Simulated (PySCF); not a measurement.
GeH₃, charge +1. Atoms are numbered in the order given.

```xyz
4

Ge     0.0000     0.0000     0.0000
H      1.5243     0.0000     0.0000
H     -0.7622     1.3201     0.0000
H     -0.7622    -1.3201     0.0000
```
Charge +1, spin multiplicity 1.

Geometry optimised at B3LYP-D3(BJ)/def2-TZVPD.

The numbers are results of PBE/def2-TZVPD (PySCF), not measurements.

Mulliken values depend strongly on the basis, most of all with diffuse functions as here. Atomic charges (e):

```
atom  meta-Löwdin  Mulliken   IAO
----  -----------  --------  ----
Ge1          0.80      0.65  0.89
H2           0.07      0.12  0.04
H3           0.07      0.12  0.04
H4           0.07      0.12  0.04
```
